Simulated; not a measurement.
Consider the cleavage of the Si–B bond: `CN([SiH3])B[SiH3]` + `BN[SiH2]C` → `BN([SiH3])[SiH2]C` + `BN(C)[SiH3]`.

Program: an electronic-structure code. Geometries: PBE0-D4/def2-TZVP. ΔE: electronic, gas phase. CBS: MP2 limit from def2 TZ/QZ plus the TZ coupled-cluster correction, frozen cores. This one scheme is used for every species. DFT in def2-TZVPP. B3LYP here is the variant with VWN-RPA as its local correlation; programs differ in this. Each species was taken in one conformer, which may not be the lowest.

```json
{"level": "PBE-D4", "ΔE (kJ/mol)": "-43.3", "difference from CCSD(T)/CBS": "20.1"}
{"level": "r2SCAN-D4", "ΔE (kJ/mol)": "-56.0", "difference from CCSD(T)/CBS": "7.4"}
{"level": "ωB97X-V", "ΔE (kJ/mol)": "-60.0", "difference from CCSD(T)/CBS": "3.4"}
{"level": "ωB97M-V", "ΔE (kJ/mol)": "-64.0", "difference from CCSD(T)/CBS": "-0.6"}
{"level": "B2PLYP", "ΔE (kJ/mol)": "-63.3", "difference from CCSD(T)/CBS": "0.1"}
{"level": "r2SCAN", "ΔE (kJ/mol)": "-55.5", "difference from CCSD(T)/CBS": "7.9"}
{"level": "PBE0", "ΔE (kJ/mol)": "-48.3", "difference from CCSD(T)/CBS": "15.1"}
{"level": "B3LYP", "ΔE (kJ/mol)": "-57.0", "difference from CCSD(T)/CBS": "6.4"}
{"level": "HF/def2-TZVPP", "ΔE (kJ/mol)": "-77.1", "difference from CCSD(T)/CBS": "-13.7"}
{"level": "MP2/def2-TZVPP", "ΔE (kJ/mol)": "-71.2", "difference from CCSD(T)/CBS": "-7.8"}
{"level": "SCS-MP2/def2-TZVPP", "ΔE (kJ/mol)": "-72.0", "difference from CCSD(T)/CBS": "-8.6"}
{"level": "CCSD/def2-TZVPP", "ΔE (kJ/mol)": "-64.2", "difference from CCSD(T)/CBS": "-0.8"}
{"level": "HF/def2-QZVPP", "ΔE (kJ/mol)": "-78.9", "difference from CCSD(T)/CBS": "-15.5"}
{"level": "HF/CBS(def2)", "ΔE (kJ/mol)": "-79.2", "difference from CCSD(T)/CBS": "-15.8"}
{"level": "MP2/CBS(def2)", "ΔE (kJ/mol)": "-72.2", "difference from CCSD(T)/CBS": "-8.8"}
{"level": "CCSD/CBS(def2)", "ΔE (kJ/mol)": "-65.2", "difference from CCSD(T)/CBS": "-1.8"}
{"level": "CCSD(T)/CBS", "ΔE (kJ/mol)": "-63.4", "difference from CCSD(T)/CBS": "0"}
```

Largest T1 diagnostic among the species: 0.013.

In def2-TZVPP, CCSD(T) changes the Hartree–Fock value by +14.7 kJ/mol (the triples alone add +1.7 kJ/mol) and MP2 changes it by +5.9 kJ/mol. From PBE to PBE0 (25 % exact exchange), in def2-TZVPP and without D4, ΔE moves by −7.2 kJ/mol. The D4 term adds −3.6 kJ/mol with B3LYP and −1.9 kJ/mol with PBE0; it sums over pairs of atoms, weighted by their polarisabilities, and B3LYP, whose exchange is more repulsive, gets the larger term.

CCSD(T)/CBS has its own doubt, a few kJ/mol and more with outer-core shells, so smaller differences from it don't rank the levels.

Wall-clock times of runs on species here (12 to 15 atoms): PBE0-D4/def2-TZVPP single point (4 runs), 1.6 to 5 s each on 2 to 4 threads, plus one NVIDIA H100 GPU for one of the runs; wB97X-V/def2-TZVPP single point (4 runs), 3.9 to 14 s each on 2 to 4 threads, plus one NVIDIA H100 GPU for one of the runs; CCSD(T)/def2-QZVPP single point, 17 s on one NVIDIA H100 GPU, with 2 threads; PBE0-D4/def2-TZVP vibrational analysis (3 runs), 90 s to 3.8 min each on 2 threads, plus one NVIDIA H100 GPU for one of the runs. They ran on AMD EPYC 7R13 or AMD EPYC 9R45 (where recorded). Some hosts and some GPUs were shared, so the times are rough. The program was a development build.
